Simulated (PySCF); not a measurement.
Structure problem from calculated spectra and properties.

Formula: C5H12N2.

| Quantity | Value |
| --- | --- |
| Rotational structure | rotational constants A, B, C: 3.830, 1.718, 1.368 GHz [GFN2-xTB] |
| NMR, other nuclei | isotropic shieldings of nuclei other than C and H, by class: -113 (1 N), 209 (1 N) ppm [GIAO PBE0/pcSseg-1] |
| UV, strongest line | among the 6 lowest singlet transitions: S5 at 6.85 eV (181 nm, f = 0.023) [TDDFT PBE0/def2-SVPD] |
| Dipole | 2.66 D [PBE0/def2-SVPD] |
| Triplet | lowest triplet excitation (Tamm–Dancoff): 4.00 eV [TDA PBE0/def2-SVPD] |
| 1H NMR | chemical shifts (computed TMS as zero) by class: 7.70 (1 H), 3.66 (3 H), 3.62 (1 H), 2.56 (3 H), 1.03 (3 H), 0.15 (1 H) ppm [GIAO PBE0/pcSseg-1] |
| UV, first state | lowest singlet excitation: 4.75 eV (261 nm, f = 0.001) [TDDFT PBE0/def2-SVPD] |
| 13C NMR | chemical shifts (computed TMS as zero) by class: 176.9 (1 C), 54.0 (1 C), 42.1 (1 C), 38.6 (1 C), 20.2 (1 C) ppm [GIAO PBE0/pcSseg-1] |
| Polarisability | 79.3 au [PBE0/def2-SVPD] |

Gas-phase values; electronic properties from PySCF, density fitting. Levels stand in brackets. One conformer (not necessarily the lowest) at the GFN2-xTB geometry, without solvent, vibrations or thermal averaging. NMR classes are plain means over equivalent atoms (diastereotopic ones count apart unless rotation or inversion swaps them), as if these changed places fast.

Problem. Propose a structure and show how it fits.

Solution. Numbering: `[CH3:1]/[N:2]=[CH:3]\[C@@H:4]([CH3:5])[NH:6][CH3:7]`. Its formula, C5H12N2, gives 1 degree of unsaturation: 0 rings and 1 π bond in the structure found. 5 carbons fall into 5 classes; from least to most shielded: imine carbon [C3] (176.9 ppm), sp3 carbon bound to nitrogen [C4] (54.0 ppm), N-methyl carbon [C1] (42.1 ppm), N-methyl carbon [C7] (38.6 ppm), methyl carbon [C5] (20.2 ppm). Hydrogen classes from least to most shielded: 1 H on an imine carbon, C3 (7.70 ppm), 3 H on an N-methyl carbon, C1 (3.66 ppm), 1 H on an sp3 carbon bound to nitrogen, C4 (3.62 ppm), 3 H on an N-methyl carbon, C7 (2.56 ppm), 3 H on a methyl carbon, C5 (1.03 ppm), 1 H on a secondary amine nitrogen, N6 (0.15 ppm). The other shieldings belong to: -113 ppm, imine nitrogen [N2]; 209 ppm, secondary amine nitrogen [N6]. The optimised geometry has point group C1 and is an asymmetric top. Structure: `N(/C)=C/[C@@H](C)NC`. Computed isomers that give other values at the same levels: `C=CN(C)NCC` (13C chemical shifts (computed TMS as zero) by class: 147.0 (1 C), 80.7 (1 C), 46.2 (1 C), 45.4 (1 C), 14.6 (1 C) ppm); `CN(N)C1CCC1` (13C chemical shifts (computed TMS as zero) by class: 66.6 (1 C), 44.2 (1 C), 28.0 (2 C), 13.4 (1 C) ppm); `CN1CCCN1C` (13C chemical shifts (computed TMS as zero) by class: 51.6 (2 C), 46.9 (2 C), 27.6 (1 C) ppm). The assignments are read from this structure; whether some other isomer fits the data as well wasn't checked. The mirror image fits equally.

Conformer computed: `[CH3:1]/[N:2]=[CH:3]\[C@@H:4]([CH3:5])[NH:6][CH3:7]`: N2–C3–C4–C5 88°, C3–C4–N6–C7 73°.

Wall time of the runs with 19 atoms in the input: PBE0/pcSseg-1 NMR shielding (4 runs), 18 to 32 s each; TDDFT PBE0/def2-SVPD, 47 s. They ran on one thread of Arm Neoverse V1 or Intel Xeon Platinum 8581C (where recorded). This isn't a like-for-like benchmark. Some hosts were shared with other jobs, which can slow a run.
